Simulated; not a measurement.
C₂H₉BSi₂ (`CBC1[SiH2][SiH2]1`). The species carries charge 0 and has multiplicity 1.

Z-matrix (Å, degrees):
```
C
B 1 1.564
H 1 1.092 2 114.8
H 1 1.098 2 108.9 3 -121.4
H 1 1.096 2 110.8 3 123.8
C 2 1.523 1 124.9 3 3.5
H 2 1.210 1 117.8 3 -176.1
Si 6 1.904 2 112.4 1 149.8
Si 6 1.927 2 105.8 1 -134.6
H 6 1.088 2 118.6 1 1.7
H 8 1.479 6 117.0 2 -18.2
H 8 1.481 6 114.3 2 -153.6
H 9 1.479 6 116.9 2 10.0
H 9 1.482 6 113.2 2 143.3
```

Problem. List the harmonic frequencies (cm⁻¹, unscaled) at PBE0-D4/def2-TZVP. (An estimate is asked.)

Solution. The calculation gave: 19, 77, 130, 227, 295, 371, 436, 504, 527, 585, 593, 620, 682, 696, 736, 824, 918, 922, 936, 957, 978, 1068, 1078, 1274, 1327, 1449, 1456, 2240, 2244, 2262, 2268, 2514, 3027, 3086, 3126, 3142.

Problem. Is this a minimum?

Solution. Yes, all 36 modes are real.

Problem. Give the ideal-gas thermochemistry at 298.15 K and 1 bar (rigid rotor, harmonic oscillator; point group C1, symmetry number 1).

Solution. Zero-point energy 260.8 kJ/mol; H(298) − E = 285.3 kJ/mol; entropy 379.3 J/(mol·K), of which translation 166.3, rotation 115.0, vibration 98.0; G(298) − E = 172.2 kJ/mol. Modes under 100 cm⁻¹ are hindered rotations or soft bends, so the harmonic entropy is rough.

Problem. Rotational constants (cm⁻¹)?

Solution. 0.1634, 0.06461, 0.05136.

Wall-clock times of runs on this molecule (14 atoms): PBE0-D4/def2-TZVP relaxation, 64 s; PBE0-D4/def2-TZVP vibrational analysis, 3.6 min. They ran on 4 threads of Arm Neoverse V2. The hosts were shared with other jobs. The program was a development build.
